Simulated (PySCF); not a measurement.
`FC(F)(F)C/C=C/[S-]` (charge -1). Structure optimised with GFN2-xTB, isolated species.

```
atom  x, y, z in Å
F1    -2.7284   -0.1302    0.6727
C2    -1.5596    0.3770    0.1741
F3    -1.8733    0.7863   -1.0681
F4    -1.3330    1.4854    0.8926
C5    -0.4359   -0.6355    0.2159
C6     0.8448   -0.0915   -0.3466
C7     1.9619    0.0618    0.3908
S8     3.4605    0.6174   -0.1633
H9    -0.7981   -1.5079   -0.3456
H10   -0.3000   -0.9201    1.2624
H11    0.8394    0.1688   -1.3944
H12    1.9229   -0.2123    1.4482
```

Q: Give the dihedral angles F3–C2–C5–H9, F1–C2–C5–C6, H9–C5–C6–H11, H11–C6–C7–S8, H9–C5–C6–C7.

A: F3–C2–C5–H9 -62° (synclinal); F1–C2–C5–C6 179° (antiperiplanar); H9–C5–C6–H11 55° (synclinal); H11–C6–C7–S8 -1° (synperiplanar); H9–C5–C6–C7 -124° (anticlinal). Dihedral signs follow IUPAC: positive where, seen along the central bond, the front bond turns clockwise onto the rear one.

Q: What is the longest distance between nuclei?

A: F1···S8, 6.29 Å; the next longest distance is 5.41 Å.

Q: Work out the bond lengths C2–F3, C2–C5, C6=C7, C7–S8 in bohr.

A: For C2–F3 the difference vector is (-0.3137, 0.4093, -1.2422) Å, of length 1.3450 Å. 1 bohr = 0.529177 Å. C2–F3 2.542; C2–C5 2.859; C6=C7 2.546; C7–S8 3.197 bohr.

Q: Where is the centre of mass (commonest isotopes), and what is the radius of gyration?

A: Mass 140.999 u; centre at (0.066, 0.386, 0.074) Å; Rg = √(Σ m r²/M) = 2.420 Å. As Ia + Ib + Ic = 2 Σ m r², the three principal moments sum to 1652.1 u·Å².

Q: How far apart are these pairs, which share no bond: F1···H9, C2···H10, F4···C5, F4···H12?

A: F1···H9 2.581 Å (3 bonds apart); C2···H10 2.110 Å (2 bonds apart); F4···C5 2.400 Å (2 bonds apart); F4···H12 3.714 Å (5 bonds apart).

Q: What is the repulsion energy of the bare nuclei, Σ ZA·ZB/RAB?

A: 436.19 Eh over 66 pairs, with full nuclear charges and distances in bohr; the largest single term is 30.03 Eh (C7 with S8).

Q: What are the angles F1–C2–C5, F3–C2–F4, C6–C5–H10, C7–C6–H11, C5–C6–H11, C6–C7–H12?

A: From the scalar product of the two bond vectors; for F1–C2–C5 it is -0.7790 Å² over 1.3682 × 1.5131 Å², cos θ = -0.3763. F1–C2–C5 112.1°; F3–C2–F4 106.4°; C6–C5–H10 110.3°; C7–C6–H11 120.5°; C5–C6–H11 116.5°; C6–C7–H12 118.1°.

Q: Write the matrix of distances between heavy atoms (Å, lower triangle).

A: 
```
F1    0.000
C2    1.368  0.000
F3    2.145  1.345  0.000
F4    2.146  1.340  2.151  0.000
C5    2.392  1.513  2.395  2.400  0.000
C6    3.716  2.504  2.946  2.961  1.501  0.000
C7    4.703  3.542  4.167  3.624  2.503  1.347  0.000
S8    6.290  5.037  5.413  4.985  4.110  2.716  1.692  0.000
```

GFN2-xTB frequencies: not computed here.

One conformer stands for the species.

Timing: the TDDFT CAM-B3LYP/def2-SVPD run behind this (12 atoms in its input) took 68 s of wall time on one thread of Arm Neoverse N1, with a peak memory of 0.92 GiB. The host was shared, so the time is rough.
